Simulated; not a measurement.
Results of a calculation; reference values are marked as such.
Fr V, configuration [Hg] 6p3 (the NIST ground configuration).

Code: a radial shooting solver on a logarithmic mesh with Libxc functionals. Model: scalar-relativistic Kohn-Sham, LDA (Slater exchange, Perdew-Wang correlation), spin-polarised, spherical densities, finite nucleus; open shells are filled with parallel spins first (spin-orbit coupling, left out, can overturn this in heavy ions); Fermi nuclear charge, rms radius 5.6951 fm.

Energy parts (hartree):
part                       energy
total                 -24232.2951
kinetic                27866.1673
electron-nucleus      -60732.1177
Hartree                 9047.7363
exchange-correlation    -414.0811

Orbitals (lengths in bohr, moments of r in powers of bohr):
orbital  occ.  eigenvalue (hartree)      <r>   <1/r>
1s up       1             -3721.731  0.01481   111.2
1s down     1             -3721.727  0.01481   111.2
2s up       1             -682.2154  0.06226   26.19
2s down     1             -682.2133  0.06226   26.19
2p up       3             -577.4614  0.05720   22.50
2p down     3             -577.4585  0.05720   22.50
3s up       1             -169.4138   0.1606   9.689
3s down     1             -169.4114   0.1606   9.689
3p up       3             -139.8764   0.1636   8.635
3p down     3             -139.8737   0.1636   8.635
3d up       5             -111.9058   0.1484   8.063
3d down     5             -111.9033   0.1484   8.063
4s up       1             -42.09355   0.3505   4.207
4s down     1             -42.08968   0.3505   4.207
4p up       3             -32.41799   0.3753   3.746
4p down     3             -32.41382   0.3753   3.746
4d up       5             -21.90801   0.3916   3.380
4d down     5             -21.90347   0.3915   3.380
4f up       7             -10.49080   0.3971   3.020
4f down     7             -10.48598   0.3970   3.020
5s up       1              -9.64229   0.7491   1.846
5s down     1              -9.63208   0.7489   1.846
5p up       3              -6.76895   0.8465   1.593
5p down     3              -6.75724   0.8455   1.594
5d up       5              -3.60534    1.029   1.278
5d down     5              -3.58397    1.023   1.284
6s up       1              -2.46932    1.682  0.7732
6s down     1              -2.39332    1.672  0.7809
6p up       3              -1.78701    2.002  0.6396
6p down     0              -1.70185    2.008  0.6399
5f up       0              -1.03242    1.877  0.6864
7s up       0              -0.98991    3.358  0.3864
5f down     0              -0.96698    1.869  0.6966
7s down     0              -0.95341    3.443  0.3738

The highest occupied level is 6p up at -48.627 eV. For comparison, the ionisation energy in NIST's Atomic Spectra Database is 50 eV (theoretical). In exact Kohn-Sham theory the highest level is minus the ionisation energy, but local and semilocal functionals leave it too shallow, through self-interaction and a potential that decays too fast; potentials with the right tail come closer. The electron density at the nucleus is 4.44e+06 e/bohr^3 (large components only). The density falls to 0.001 e/bohr^3 at r = 3.55 bohr. Summed over all electrons, <r^2> = 43.87 bohr^2, which gives a Langevin (diamagnetic) susceptibility term of -34.7 x 10^-6 cm^3/mol. The spin density at the nucleus is -24.09 e/bohr^3 (1s -2.29, 2s 0.62, 3s 0.50, 4s -0.09, 5s -0.58, 6s -22.25).

Timing: the calculation behind this needed 0.42 s (wall time) on one thread (processor not recorded).
